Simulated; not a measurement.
Results of a calculation; reference values are marked as such.
Tb, 65 electrons, occupied as [Xe] 4f9 6s2.

Code: a radial shooting solver on a logarithmic mesh with Libxc functionals. Model: Dirac Kohn-Sham, PBEsol, spin-unpolarised, spherical densities, finite nucleus; open shells are shared between the two j in proportion to 2j + 1; Fermi nuclear charge, rms radius 5.06 fm.

Energy parts (hartree):
total: -11714.0076
kinetic: 12807.9886
electron-nucleus: -28839.2164
Hartree: 4570.4623
exchange-correlation: -253.2420

Orbitals (lengths in bohr, moments of r in powers of bohr; <r^-3> diverges for s and p1/2):
orbital,occ.,eigenvalue (hartree),<1/r>,<r^2>,<r^-3>,<r>
1s1/2,2,-1902.667,73.07,0.0006320,-,0.02151
2s1/2,2,-315.2602,17.47,0.009835,-,0.09099
2p1/2,2,-299.6502,17.45,0.007127,-,0.07591
2p3/2,4,-272.2314,15.35,0.008357,10440,0.08285
3s1/2,2,-69.91385,6.374,0.06544,-,0.2391
3p1/2,2,-63.11681,6.291,0.06084,-,0.2287
3p3/2,4,-57.45750,5.758,0.06785,2229,0.2419
3d3/2,4,-45.72737,5.639,0.05396,375.9,0.2141
3d5/2,6,-44.49215,5.507,0.05592,332.8,0.2182
4s1/2,2,-13.83674,2.664,0.3313,-,0.5416
4p1/2,2,-11.17347,2.557,0.3481,-,0.5528
4p3/2,4,-9.91108,2.375,0.3870,497.7,0.5831
4d3/2,4,-5.52203,2.154,0.4434,71.26,0.6178
4d5/2,6,-5.29402,2.109,0.4589,62.12,0.6285
5s1/2,2,-1.74307,1.004,1.986,-,1.327
5p1/2,2,-1.02752,0.8788,2.568,-,1.501
5p3/2,4,-0.86617,0.8126,2.949,62.30,1.607
6s1/2,2,-0.13684,0.3023,19.56,-,4.145
4f5/2,3.85714,-0.12906,1.518,1.127,8.434,0.8984
4f7/2,5.14286,-0.10022,1.493,1.202,8.063,0.9210
5d3/2,0,-0.05287,0.4146,14.18,2.309,3.326
6p1/2,0,-0.04809,0.2212,36.67,-,5.632
5d5/2,0,-0.04593,0.3950,15.72,1.866,3.497
6p3/2,0,-0.04020,0.2067,41.99,3.085,6.024

The highest occupied level is 4f7/2 at -2.727 eV. The density falls to 0.001 e/bohr^3 at r = 5.19 bohr. The electron density at the nucleus is 6.858e+05 e/bohr^3.

Cost: the run behind this needed 0.25 s on one thread (processor not recorded).
